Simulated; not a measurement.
Results of a calculation; reference values are marked as such.
The mean radii <r> (bohr) of the occupied orbitals of an atom or ion are listed with their occupations. Code: a radial shooting solver on a logarithmic mesh with Libxc functionals. Model: scalar-relativistic Kohn-Sham, OLYP, spin-polarised, spherical densities, finite nucleus; Fermi nuclear charge, rms radius of each element as measured or else 0.836 A^(1/3) + 0.57 fm.

| orbital | occ. | <r> |
|---|---|---|
| 1s up | 1 | 0.01033 |
| 1s down | 1 | 0.01033 |
| 2s up | 1 | 0.04335 |
| 2s down | 1 | 0.04335 |
| 2p up | 3 | 0.04306 |
| 2p down | 3 | 0.04306 |
| 3s up | 1 | 0.1129 |
| 3s down | 1 | 0.1129 |
| 3p up | 3 | 0.1216 |
| 3p down | 3 | 0.1216 |
| 3d up | 5 | 0.1120 |
| 3d down | 5 | 0.1120 |
| 4s up | 1 | 0.2409 |
| 4s down | 1 | 0.2409 |
| 4p up | 3 | 0.2682 |
| 4p down | 3 | 0.2682 |
| 4d up | 5 | 0.2769 |
| 4d down | 5 | 0.2769 |
| 4f up | 7 | 0.2637 |
| 4f down | 7 | 0.2637 |
| 5s up | 1 | 0.4782 |
| 5s down | 1 | 0.4782 |
| 5p up | 3 | 0.5505 |
| 5p down | 3 | 0.5504 |
| 5d up | 5 | 0.6243 |
| 5d down | 5 | 0.6236 |
| 6s up | 1 | 0.9940 |
| 6s down | 1 | 0.9908 |
| 5f up | 7 | 0.7707 |
| 6p up | 3 | 1.241 |
| 5f down | 7 | 0.7663 |
| 6p down | 1 | 1.244 |
| 7s up | 1 | 2.590 |
| 7s down | 1 | 2.645 |
| 6d up | 5 | 1.842 |
| 6d down | 4 | 1.922 |

Name the element and its charge. Open shells, if any, are filled with parallel spins first.

Answer. Z = 109, meitnerium, charge 0: Mt in [Hg] 5f14 6p4 6d9 7s2. The 1s radius gives Z: for a bare nucleus <r> = (2 gamma + 1)/(2Z) with gamma = sqrt(1 - (Z/c)^2), 0.01015 bohr for Z = 109, and screening makes it slightly larger (0.01033 here). The occupations add up to 109, and the charge is Z minus that.

The calculation behind this needed 0.48 s (wall time) on one thread (processor not recorded).
